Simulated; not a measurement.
Input file:

```yaml
crystal:
  periodic: [false, false, false]
  atoms:
    - { symbol: Al, position_ang: [0.0, 0.0, 0.0] }
    - { symbol: F, position_ang: [0.0, 0.0, 2.04] }
    - { symbol: F, position_ang: [1.4635, 0.0, -0.845] }
    - { symbol: O, position_ang: [-1.5415, 0.0, -0.89] }
    - { symbol: H, position_ang: [-2.0512, -0.8467, -0.6815] }
    - { symbol: P, position_ang: [0.1156, 2.4456, 0.8135] }
    - { symbol: H, position_ang: [0.6761, 2.4854, 2.1176] }
    - { symbol: H, position_ang: [0.927, 3.2022, -0.0729] }
    - { symbol: H, position_ang: [0.0566, 1.1978, 1.9406] }
basis:
  gaussian: { orbitals: def2-SVP }
hamiltonian:
  xc: pbe0
relax:
  f_tol: 0.15
  max_steps: 25
  restrain:
    - { distance: [0, 5], at: 2.28, k: 30.0 }
    - { distance: [8, 1], at: 0.92, k: 30.0 }
    - { distance: [0, 1], at: 2.89, k: 30.0 }
    - { distance: [8, 5], at: 2.62, k: 30.0 }
```

Launched with:

```bash
$ dft run input.yaml --threads 2 --pin off --max-ram 3072MiB --backend cpu --events-out ev --progress --plain --runs-dir out
```

Hardware: 2 threads of Arm Neoverse N1 (shared host).

**Question.** Roughly how long does this run take, and how much memory?

**Answer.** 86 s, with a peak of 0.2 GiB, for 20 ionic steps.
